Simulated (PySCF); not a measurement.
Order these species by their calculated properties.

All species are isolated and taken at one optimised geometry, non-relativistic unless stated. Electronic properties by PySCF.

Dipoles, sizes and rotational constants follow the conformer. The torsions of the flexible species, by atom-mapped SMILES:
- `[H]/[N:1]=[CH:2]\[SiH2:3][NH:4][CH:5]=[O:6]`: N1–C2–Si3–N4 53°, C2–Si3–N4–C5 -67°, Si3–N4–C5–O6 3°
- `[O:1]=[CH:2][SiH2:3][O:4][SiH2:5][O:6][SiH3:7]`: O1–C2–Si3–O4 176°, C2–Si3–O4–Si5 175°, Si3–O4–Si5–O6 -16°, O4–Si5–O6–Si7 -19°
- `[CH:1]#[C:2][SiH2:3][CH2:4][SiH3:5]`: C2–Si3–C4–Si5 -65°
- `[CH3:1][C@@:2]1([CH2:3][F:4])[C@@H:5]2[CH2:6][C@H:7]12`: C1–C2–C3–F4 65°
- `[CH3:1][CH2:2][N:3]([CH3:4])[SiH2:5][O:6][CH3:7]`: C1–C2–N3–C4 75°, C2–N3–Si5–O6 -171°, N3–Si5–O6–C7 178°
- `[CH:1]#[C:2][Si@@H:3]([Cl:4])[S:5]/[CH:6]=[CH:7]/[S:8][SiH3:9]`: C2–Si3–S5–C6 164°, Si3–S5–C6–C7 21°, C6–C7–S8–Si9 4°
- `[CH3:1][NH:2][Si@H:3]([CH3:4])[CH2:5][O:6][CH3:7]`: C1–N2–Si3–C4 -59°, N2–Si3–C5–O6 -60°, Si3–C5–O6–C7 -178°

The conformers of `F[C@H]1CC=CCC1` and `[SiH3]O[Si@@H]1OC[SiH2]O1` aren't listed.

**Question.** Rank by electronic spatial extent ⟨r²⟩ about the centre of nuclear charge, highest first (CAM-B3LYP/def2-SVPD at GFN2-xTB geometries).
A. `O=C[SiH2]O[SiH2]O[SiH3]`
B. `[H]/N=C\[SiH2]NC=O`
C. `C1[C@H]2[C@@H]1[C@@]2(C)CF`
D. `C#C[SiH2]C[SiH3]`
E. `C#C[Si@H](F)C#CC`

**Answer.** A (2046 bohr²), E (1260 bohr²), D (912 bohr²), C (742 bohr²), B (709 bohr²).

**Question.** By how much do the two ends of that ranking differ?

**Answer.** By 1337 bohr², between `O=C[SiH2]O[SiH2]O[SiH3]` and `[H]/N=C\[SiH2]NC=O`.

**Question.** Rank by smallest rotational constant, lowest first (GFN2-xTB).
A. `CN[Si@H](C)COC`
B. `C([SiH2]O[SiH2]O[SiH3])=O`
C. `CCN(C)[SiH2]OC`
D. `C#C[Si@@H](Cl)S/C=C/S[SiH3]`
E. `C#C[SiH2]C[SiH3]`
F. `[SiH2]1[SiH2]CC=C1`

**Answer.** D (0.268 GHz), B (0.522 GHz), A (0.907 GHz), C (0.998 GHz), E (1.344 GHz), F (1.935 GHz).

**Question.** By how much do the two ends of that ranking differ?

**Answer.** By 1.667 GHz, between `C1=C[SiH2][SiH2]C1` and `C#C[Si@@H](Cl)S/C=C/S[SiH3]`.

**Question.** Rank by static isotropic polarisability, highest first (CAM-B3LYP/def2-SVPD at GFN2-xTB geometries).
A. `C#C[SiH2]C[SiH3]`
B. `C#C[Si@H](F)C#CC`
C. `O=C[SiH2]O[SiH2]O[SiH3]`
D. `F[C@H]1CC=CCC1`
E. `[SiH3]O[Si@@H]1OC[SiH2]O1`

**Answer.** C (93.8 au), E (88.1 au), A (86.6 au), B (80.5 au), D (67.7 au).

**Question.** Rank by lowest singlet excitation, highest first (TDDFT CAM-B3LYP/def2-SVPD at GFN2-xTB geometries).
A. `[SiH3]O[Si@@H]1OC[SiH2]O1`
B. `C[C@@]1(CF)[C@@H]2C[C@@H]21`
C. `O=C[SiH2]O[SiH2]O[SiH3]`
D. `C(N[SiH2]/C=N\[H])=O`
E. `C#C[Si@H](F)C#CC`
F. `[SiH2](C#C)C[SiH3]`
G. `F[C@H]1CC=CCC1`

**Answer.** B (7.20 eV), A (6.96 eV), G (6.80 eV), F (6.14 eV), E (5.70 eV), D (3.99 eV), C (3.18 eV).

**Question.** Rank by lowest triplet excitation (Tamm–Dancoff), highest first (TDA CAM-B3LYP/def2-SVPD at GFN2-xTB geometries).
A. `O=C[SiH2]O[SiH2]O[SiH3]`
B. `C[C@@]1(CF)[C@@H]2C[C@@H]21`
C. `C#C[Si@H](F)C#CC`
D. `F[C@H]1CC=CCC1`
E. `C#C[SiH2]C[SiH3]`
F. `[H]/N=C\[SiH2]NC=O`

**Answer.** B (6.61 eV), E (5.08 eV), C (4.90 eV), D (4.46 eV), F (3.20 eV), A (2.49 eV).

**Question.** Rank by HOMO–LUMO gap, highest first (CAM-B3LYP/def2-SVPD at GFN2-xTB geometries).
A. `C[C@@]1(CF)[C@@H]2C[C@@H]21`
B. `O=C[SiH2]O[SiH2]O[SiH3]`
C. `[SiH3]C[SiH2]C#C`
D. `[H]/N=C\[SiH2]NC=O`

**Answer.** C (10.30 eV), A (10.06 eV), D (8.26 eV), B (8.01 eV).

Run times: 11 timed runs behind this (inputs of 12 to 20 atoms) needed 27 s to 1.8 min of wall time each (median 56 s), on one thread of various Arm Neoverse and Intel Xeon processors. Of these: TDDFT B3LYP/def2-SVPD (13 atoms), 27 s; TDDFT CAM-B3LYP/def2-SVPD (7 runs, 12 to 16 atoms), 29 s to 1.8 min each. Each time covers all that its run computed. The hosts were shared with other jobs, which can slow a run.
